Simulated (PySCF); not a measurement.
Changes within a family of molecules, several properties at once.

PySCF, wB97X-D/def2-SVPD, density fitting, gas phase; each molecule at its own PBE0-D3(BJ)/def2-SVP geometry, one conformer. Singlet excitations by full TDDFT with frozen cores, triplets by Tamm–Dancoff TDDFT and ionisation energies by ΔSCF, from the lowest of the holes tried. 

Torsions of the conformers computed, which needn't be the lowest (atom-mapped SMILES):
- `[CH2:1]=[CH:2][C:3](=[CH2:4])/[CH:5]=[N:6]\[CH3:7]`: C1–C2–C3–C4 -173°, C2–C3–C5–N6 -123°
- `[CH2:1]=[CH:2][C:3](=[CH2:4])[O:5][SiH3:6]`: C1–C2–C3–C4 180°, C2–C3–O5–Si6 179°
- `[CH2:1]=[CH:2][C:3](=[CH2:4])[C:5]([CH3:6])=[S:7]`: C1–C2–C3–C4 176°, C2–C3–C5–C6 127°
- `[CH2:1]=[CH:2][C:3](=[CH2:4])[O:5][GeH3:6]`: C1–C2–C3–C4 180°, C2–C3–O5–Ge6 -179°
- `[CH2:1]=[CH:2][C:3](=[CH2:4])[C:5](=[O:6])[C:7]([F:8])([F:9])[F:10]`: C1–C2–C3–C4 180°, C2–C3–C5–O6 3°, C3–C5–C7–F8 58°
- `[CH2:1]=[CH:2][C:3](=[CH2:4])[O:5][Si:6]([CH3:7])([CH3:8])[CH3:9]`: C1–C2–C3–C4 179°, C2–C3–O5–Si6 178°, C3–O5–Si6–C7 -62°
- `[CH2:1]=[CH:2][C:3](=[CH2:4])[CH2:5][C:6]([F:7])([F:8])[F:9]`: C1–C2–C3–C4 178°, C2–C3–C5–C6 88°, C3–C5–C6–F7 179°
- `[CH2:1]=[CH:2][C:3](=[CH2:4])[CH:5]1[CH2:6][CH2:7][CH2:8]1`: C1–C2–C3–C4 -177°, C2–C3–C5–C6 69°
- `[CH2:1]=[CH:2][C:3](=[CH2:4])[CH2:5][Cl:6]`: C1–C2–C3–C4 -179°, C2–C3–C5–Cl6 -71°

Reference: `C=CC(=C)/C=N\C`, with HOMO energy -8.81 eV, LUMO energy 0.43 eV, lowest singlet excitation 4.61 eV, lowest triplet excitation 3.23 eV, mean polarisability 84.7 au, dipole moment 1.92 D and vertical ionisation energy 8.94 eV.

Changes against it:

| molecule | Δ HOMO energy (eV) | Δ LUMO energy (eV) | Δ lowest singlet excitation (eV) | Δ lowest triplet excitation (eV) | Δ mean polarisability (au) | Δ dipole moment (D) | Δ vertical ionisation energy (eV) |
| --- | --- | --- | --- | --- | --- | --- | --- |
| C=CC(=C)[O][GeH3] | +0.61 | +0.64 | +0.98 | +0.08 | +2.2 | -0.67 | -0.64 |
| C=CC(=C)O[Si](C)(C)C | +0.68 | +0.66 | +0.94 | +0.05 | +31.6 | -0.67 | -0.76 |
| C=CC(=C)CC(F)(F)F | -0.04 | +0.07 | +1.17 | +0.01 | -6.6 | +0.28 | +0.09 |
| C=CC(=C)C1CCC1 | +0.36 | +0.51 | +1.19 | +0.09 | +11.8 | -1.57 | -0.40 |
| C=CC(=C)CCl | -0.03 | +0.06 | +1.13 | +0.04 | -6.1 | +0.04 | +0.07 |

Rows whose labels were lost:

```json
{"row": "P", "Δ HOMO energy (eV)": "+0.40", "Δ LUMO energy (eV)": "+0.47", "Δ lowest singlet excitation (eV)": "+1.06", "Δ lowest triplet excitation (eV)": "+0.07", "Δ mean polarisability (au)": "-1.5", "Δ dipole moment (D)": "-1.48", "Δ vertical ionisation energy (eV)": "-0.40"}
{"row": "Q", "Δ HOMO energy (eV)": "-0.50", "Δ LUMO energy (eV)": "-1.29", "Δ lowest singlet excitation (eV)": "-0.76", "Δ lowest triplet excitation (eV)": "-0.32", "Δ mean polarisability (au)": "-4.6", "Δ dipole moment (D)": "+1.22", "Δ vertical ionisation energy (eV)": "+0.57"}
{"row": "R", "Δ HOMO energy (eV)": "+0.58", "Δ LUMO energy (eV)": "-1.02", "Δ lowest singlet excitation (eV)": "-2.25", "Δ lowest triplet excitation (eV)": "-1.27", "Δ mean polarisability (au)": "+12.4", "Δ dipole moment (D)": "+0.78", "Δ vertical ionisation energy (eV)": "-0.51"}
```

Q: Which row belongs to which of `C=CC(=C)O[SiH3]`, `C=CC(=C)C(C)=S` and `C=CC(=C)C(=O)C(F)(F)F`?

A: P = `C=CC(=C)O[SiH3]`, Q = `C=CC(=C)C(=O)C(F)(F)F` and R = `C=CC(=C)C(C)=S`. P and Q are told apart most clearly by the lowest singlet excitation (+1.06 against -0.76 eV); P and R are told apart most clearly by the lowest singlet excitation (+1.06 against -2.25 eV); Q and R are told apart most clearly by the mean polarisability (-4.6 against +12.4 au); P lies nearest to the labelled row of `C=CC(=C)C1CCC1`.

Q: Fit a straight line for the change of the vertical ionisation energy against that of the LUMO energy over the labelled rows, and test it on P, Q and R.

A: Over the 5 labelled rows the slope is -1.3 eV/eV, the intercept +0.18 eV, r = -0.99 and the standard error 0.07 eV. P: predicted -0.43, computed -0.40 eV; Q: predicted +1.85, computed +0.57 eV; R: predicted +1.50, computed -0.51 eV. The mean miss is 1.1 eV, against 0.38 eV for guessing the labelled rows' mean: the line is of no use for them.

Timing: 9 timed runs behind this (TDDFT wB97X-D/def2-SVPD; inputs of 13 to 23 atoms) needed 46 s to 4.3 min of wall time each (median 2.2 min), on one thread of Arm Neoverse V1 (where recorded). Some hosts were shared with other jobs, which can slow a run.
